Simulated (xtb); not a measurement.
xtb input (GFN2-xTB):

```bash
xtb mol.xyz --gfn 2 --sp --chrg 1 --uhf 0
```
mol.xyz:
```
5

O      0.43423239    -0.69934071    -1.18515025
S     -0.28043456     0.01828149     0.09132429
O      0.26531555    -0.57106084     1.29921777
O     -0.22585736     1.43341129    -0.18149112
H      0.69742826    -1.59658158    -0.92180003
```

Output:

```
           -------------------------------------------------
          |                Calculation Setup                |
           -------------------------------------------------

           -------------------------------------------------
          |                 G F N 2 - x T B                 |
           -------------------------------------------------

        Reference                      10.1021/acs.jctc.8b01176
      * Hamiltonian:
        H0-scaling (s, p, d)           1.850000    2.230000    2.230000
        zeta-weighting                 0.500000
      * Dispersion:
        s8                             2.700000
        a1                             0.520000
        a2                             5.000000
        s9                             5.000000
      * Repulsion:
        kExp                           1.500000    1.000000
        rExp                           1.000000
      * Coulomb:
        alpha                          2.000000
        third order                    shell-resolved
        anisotropic                    true
        a3                             3.000000
        a5                             4.000000
        cn-shift                       1.200000
        cn-exp                         4.000000
        max-rad                        5.000000

          ...................................................
          :                      SETUP                      :
          :.................................................:
          :  # basis functions                  23          :
          :  # atomic orbitals                  22          :
          :  # shells                           10          :
          :  # electrons                        24          :
          :  max. iterations                   250          :
          :  Hamiltonian                  GFN2-xTB          :
          :  restarted?                      false          :
          :  GBSA solvation                  false          :
          :  PC potential                    false          :
          :  electronic temp.          300.0000000     K    :
          :  accuracy                    1.0000000          :
          :  -> integral cutoff          0.2500000E+02      :
          :  -> integral neglect         0.1000000E-07      :
          :  -> SCF convergence          0.1000000E-05 Eh   :
          :  -> wf. convergence          0.1000000E-03 e    :
          :  Broyden damping             0.4000000          :
          :  net charge                          1          :
          :  unpaired electrons                  0          :
          ...................................................

 iter      E             dE          RMSdq      gap      omega  full diag
   1    -15.3873409 -0.153873E+02  0.117E+01    3.19       0.0  T
   2    -15.4186764 -0.313355E-01  0.536E+00    2.35       1.0  T
   3    -15.4235319 -0.485548E-02  0.166E+00    2.15       1.0  T
   4    -15.4247478 -0.121595E-02  0.824E-01    2.13       1.0  T
   5    -15.4252914 -0.543591E-03  0.387E-01    2.19       1.0  T
   6    -15.4254086 -0.117204E-03  0.215E-01    2.19       1.0  T
   7    -15.4254692 -0.605629E-04  0.655E-02    2.19       1.0  T
   8    -15.4254742 -0.506261E-05  0.167E-02    2.19       2.7  T
   9    -15.4254743 -0.109670E-06  0.624E-03    2.19       7.2  T
  10    -15.4254744 -0.200900E-07  0.213E-03    2.19      21.0  T
  11    -15.4254744 -0.361779E-08  0.306E-04    2.19     145.9  T
  12    -15.4254744  0.201457E-10  0.259E-04    2.19     172.4  T

   *** convergence criteria satisfied after 12 iterations ***

         #    Occupation            Energy/Eh            Energy/eV
      -------------------------------------------------------------
         1        2.0000           -1.1141199             -30.3167
       ...           ...                  ...                  ...
         6        2.0000           -0.8397532             -22.8508
         7        2.0000           -0.8303701             -22.5955
         8        2.0000           -0.8064457             -21.9445
         9        2.0000           -0.7803491             -21.2344
        10        2.0000           -0.7633900             -20.7729
        11        2.0000           -0.7595311             -20.6679
        12        2.0000           -0.7522040             -20.4685 (HOMO)
        13                         -0.6717713             -18.2798 (LUMO)
        14                         -0.3921031             -10.6697
        15                         -0.3814394             -10.3795
        16                         -0.3132615              -8.5243
        17                         -0.1777571              -4.8370
       ...                                ...                  ...
        22                          0.8467300              23.0407
      -------------------------------------------------------------
                  HL-Gap            0.0804327 Eh            2.1887 eV
             Fermi-level           -0.7119876 Eh          -19.3742 eV

 SCC (total)                   0 d,  0 h,  0 min,  0.006 sec
 SCC setup                      ...        0 min,  0.000 sec (  2.597%)
 Dispersion                     ...        0 min,  0.000 sec (  0.944%)
 classical contributions        ...        0 min,  0.000 sec (  0.439%)
 integral evaluation            ...        0 min,  0.001 sec ( 16.052%)
 iterations                     ...        0 min,  0.003 sec ( 53.919%)
 molecular gradient             ...        0 min,  0.001 sec ( 22.931%)
 printout                       ...        0 min,  0.000 sec (  2.785%)

         :::::::::::::::::::::::::::::::::::::::::::::::::::::
         ::                     SUMMARY                     ::
         :::::::::::::::::::::::::::::::::::::::::::::::::::::
         :: total energy             -15.364360530878 Eh    ::
         :: gradient norm              0.128881496402 Eh/a0 ::
         :: HOMO-LUMO gap              2.188685615287 eV    ::
         ::.................................................::
         :: SCC energy               -15.425474256196 Eh    ::
         :: -> isotropic ES            0.155891772016 Eh    ::
         :: -> anisotropic ES          0.016718391738 Eh    ::
         :: -> anisotropic XC          0.002480580722 Eh    ::
         :: -> dispersion             -0.002177602616 Eh    ::
         :: repulsion energy           0.061113725318 Eh    ::
         :: add. restraining           0.000000000000 Eh    ::
         :: total charge               1.000000000000 e     ::
         :::::::::::::::::::::::::::::::::::::::::::::::::::::

           -------------------------------------------------
          |                Property Printout                |
           -------------------------------------------------

    * Orbital Energies and Occupations

         #    Occupation            Energy/Eh            Energy/eV
      -------------------------------------------------------------
         1        2.0000           -1.1141199             -30.3167
         2        2.0000           -0.9876985             -26.8766
         3        2.0000           -0.9673989             -26.3243
         4        2.0000           -0.9160239             -24.9263
         5        2.0000           -0.8696600             -23.6647
         6        2.0000           -0.8397532             -22.8508
         7        2.0000           -0.8303701             -22.5955
         8        2.0000           -0.8064457             -21.9445
         9        2.0000           -0.7803491             -21.2344
        10        2.0000           -0.7633900             -20.7729
        11        2.0000           -0.7595311             -20.6679
        12        2.0000           -0.7522040             -20.4685 (HOMO)
Note: The following floating-point exceptions are signalling: IEEE_DENORMAL
normal termination of xtb
        13                         -0.6717713             -18.2798 (LUMO)
        14                         -0.3921031             -10.6697
        15                         -0.3814394             -10.3795
        16                         -0.3132615              -8.5243
        17                         -0.1777571              -4.8370
        18                         -0.1560542              -4.2464
        19                         -0.0891034              -2.4246
        20                         -0.0076910              -0.2093
        21                          0.6605473              17.9744
        22                          0.8467300              23.0407
      -------------------------------------------------------------
                  HL-Gap            0.0804327 Eh            2.1887 eV
             Fermi-level           -0.7119876 Eh          -19.3742 eV

     #   Z          covCN         q      C6AA      α(0)
     1   8 O        1.661    -0.423    21.303     6.231
     2  16 S        2.592     1.756    87.514    15.745
     3   8 O        0.860    -0.395    21.585     6.229
     4   8 O        0.860    -0.356    20.819     6.118
     5   1 H        0.820     0.419     0.450     1.053

 Mol. C6AA /au·bohr⁶  :        561.279120
 Mol. C8AA /au·bohr⁸  :      16645.987493
 Mol. α(0) /au        :         35.375080

Wiberg/Mayer (AO) data.
largest (>0.10) Wiberg bond orders for each atom

 ---------------------------------------------------------------------------
     #   Z sym  total        # sym  WBO       # sym  WBO       # sym  WBO
 ---------------------------------------------------------------------------
     1   8 O    2.205 --     2 S    1.088     5 H    0.805     3 O    0.166
                             4 O    0.145
     2  16 S    4.433 --     4 O    1.689     3 O    1.646     1 O    1.088
     3   8 O    2.066 --     2 S    1.646     4 O    0.254     1 O    0.166
     4   8 O    2.098 --     2 S    1.689     3 O    0.254     1 O    0.145
     5   1 H    0.825 --     1 O    0.805
 ---------------------------------------------------------------------------

Topologies differ in total number of bonds
Writing topology from bond orders to xtbtopo.mol

molecular dipole:
                 x           y           z       tot (Debye)
 q only:       -0.772      -1.181      -0.327
   full:       -0.989      -1.391      -0.334       4.421
molecular quadrupole (traceless):
                xx          xy          yy          xz          yz          zz
 q only:        2.383      -0.918       1.228      -1.324       3.503      -3.611
  q+dip:        3.332      -0.759       1.452      -1.202       3.827      -4.784
   full:        3.921      -0.522       1.172      -1.243       4.040      -5.093

           -------------------------------------------------
          | TOTAL ENERGY              -15.364360530878 Eh   |
          | GRADIENT NORM               0.128881496402 Eh/α |
          | HOMO-LUMO GAP               2.188685615287 eV   |
           -------------------------------------------------

------------------------------------------------------------------------
------------------------------------------------------------------------
 total:
 SCF:
```

This state (charge 1, singlet) is run at the relaxed geometry of the species with charge 0 and multiplicity 2.
